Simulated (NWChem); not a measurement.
Molecule: InH2SClF2; SMILES of its parts S.[F][In]([F])[Cl]

```xyz
7

In     0.3421     0.1767    -0.0709
F      1.4932    -0.5178     1.3603
F      0.8614    -0.5082    -1.8366
Cl    -0.8441     2.1574     0.1695
S     -1.1017    -2.1110     0.2044
H     -0.4407    -2.4408    -0.9339
H     -0.0582    -2.4513     1.0024
```
Atoms are numbered in this order, from 1.

Computed with NWChem. STO-3G and 3-21G are far too small for this property and stand as cheap habits. Coordinates come from a PBE0/def2-SVP optimisation. def2 effective core potentials on In; no spin-orbit coupling. Field at 589 nm.

For level B3LYP/def2-SVP (core potentials):

- isotropic polarisability (bohr³) = 55.6
- anisotropy (bohr³) = 25.4

Task: How do the values read with level B3LYP/STO-3G (all-electron, non-relativistic) instead?

Result: 
- isotropic polarisability (bohr³): 30.5
- anisotropy (bohr³): 15.9
